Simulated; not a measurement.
All-electron atom: Mt I in [Rn] 5f13 6d7 7s2 7p1 (a chosen configuration; the ground configuration is not known). All-electron calculation, Dirac Kohn-Sham, PBEsol, spin-unpolarised, spherical densities, finite nucleus; open shells fill j = l - 1/2 first; Fermi nuclear charge, rms radius 6.02 fm (estimated from 0.836 A^(1/3) + 0.57 fm). Program: a radial shooting solver on a logarithmic mesh with Libxc functionals.

Unscreened Slater integrals over Kohn-Sham orbitals (cm^-1). Large and small components are both included. Empty in this configuration: 7p3/2.

integral          value
F0(7p1/2,7p1/2)   59288
F0(7p1/2,6d5/2)   71257
G3(7p1/2,6d5/2)   15961
F0(7p1/2,7s1/2)   66239
G1(7p1/2,7s1/2)   42110
F0(7p1/2,6d3/2)   72320
G1(7p1/2,6d3/2)   19453
F0(7p1/2,7p3/2)   47778
G2(7p1/2,7p3/2)   20830
F0(6d5/2,6d5/2)  103420
F2(6d5/2,6d5/2)   54040
F4(6d5/2,6d5/2)   35831
F0(6d5/2,7s1/2)   85892
G2(6d5/2,7s1/2)   31992
F0(6d5/2,6d3/2)  107380
F2(6d5/2,6d3/2)   56078
G2(6d5/2,6d3/2)   55775
G4(6d5/2,6d3/2)   37090
F0(6d5/2,7p3/2)   52817
F2(6d5/2,7p3/2)   15461
G1(6d5/2,7p3/2)  7714.7
G3(6d5/2,7p3/2)  5726.8
F0(7s1/2,7s1/2)   76753
F0(7s1/2,6d3/2)   87842
G2(7s1/2,6d3/2)   28532
F0(7s1/2,7p3/2)   50952
G1(7s1/2,7p3/2)   19459
F0(6d3/2,6d3/2)  111870
F2(6d3/2,6d3/2)   58865
F0(6d3/2,7p3/2)   53223
F2(6d3/2,7p3/2)   14199
G1(6d3/2,7p3/2)  5676.8
G3(6d3/2,7p3/2)  4490.7
F0(7p3/2,7p3/2)   41304
F2(7p3/2,7p3/2)   21218

The run behind this took 0.12 s on one thread (processor not recorded).
